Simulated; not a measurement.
Question: Coulomb parameter of the 4f shell of neutral erbium in the model configuration [Xe] 4f10.5 6s2 6p1.5, as a second difference U = [E(n + 0.5) + E(n - 0.5) - 2 E(n)] / (0.5)^2 with all orbitals relaxed. "Bare": the charge of the atom changes with n. "Screened": the 6p shell takes up the change at fixed total charge, which measures U(4f,4f) + U(6p,6p) - 2 U(4f,6p). All-electron calculation, Dirac Kohn-Sham, PBE, spin-unpolarised, spherical densities, point nucleus; open shells are shared between the two j in proportion to 2j + 1. Program: a radial shooting solver on a logarithmic mesh with Libxc functionals. Estimate both.

Answer: U(bare) = 16.090 eV, U(screened by 6p) = 10.020 eV, against the Slater integral F0(4f,4f) = 33.513 eV with frozen orbitals. The step up makes a negative ion, whose loosely bound charge lowers the bare value.

Timing: 5 timed runs behind this took 0.18 to 0.2 s of wall time each (median 0.19 s), on one thread (processor not recorded).
